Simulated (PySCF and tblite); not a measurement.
Values are calculated unless marked as measured or tabulated.
System: CH₈OP₂Si₂, numbered as in [CH3:1][O:2][SiH:3]1[PH:4][SiH2:5][PH:6]1.

The path came from a restrained scan, a climbing-image band and a saddle search at GFN2-xTB; energies are BHandHLYP/pcSseg-1 + D3(BJ)//GFN2-xTB, thermal terms GFN2-xTB. Rates follow Eyring's equation with the number of equivalent paths and no tunnelling. Programs: tblite and PySCF.

**Question.** Estimate the barrier and the room-temperature rate of the pyramidal inversion at P6.

**Answer.** The electronic barrier is 15.4 kcal/mol and ΔG‡(298 K) 14.7 kcal/mol, over a C1 saddle with an imaginary mode of 518i cm⁻¹ (GFN2-xTB). With 1 equivalent path, k is 114 s⁻¹, a mean lifetime of the start of 8.8 ms against this motion. The end lies 0.6 kcal/mol below the start in free energy.
